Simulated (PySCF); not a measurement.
Ligands exchanged one at a time, Sn OCH3-C2H5. Isolated molecules, 0 K electronic values unless said otherwise. One relaxed conformer stands for each flexible species; it need not be the lowest. Strings in code marks are SMILES.

The four lowest singlet excitations (Tamm–Dancoff). These are PBE0-D4/def2-TZVP // PBE0-D4/def2-SVP (PySCF) values and carry that method's errors. Excitations are Tamm–Dancoff values on a coarser integration grid. The basis has no diffuse functions, so Rydberg states are missing or too high.

```
state  energy (eV)  wavelength (nm)  oscillator strength
-----  -----------  ---------------  -------------------
S1            6.59              188                0.057
S2            6.59              188                0.056
S3            6.61              187                0.052
S4            6.89              180                0.000
```

**Question.** Which member gives these states?
(A) `C[CH2][Sn]([O]C)([O]C)[O]C`
(B) `C[O][Sn]([O]C)([O]C)[O]C`
(C) `C[CH2][Sn]([CH2]C)([CH2]C)[CH2]C`
(D) `C[CH2][Sn]([CH2]C)([O]C)[O]C`

**Answer.** C, `C[CH2][Sn]([CH2]C)([CH2]C)[CH2]C`
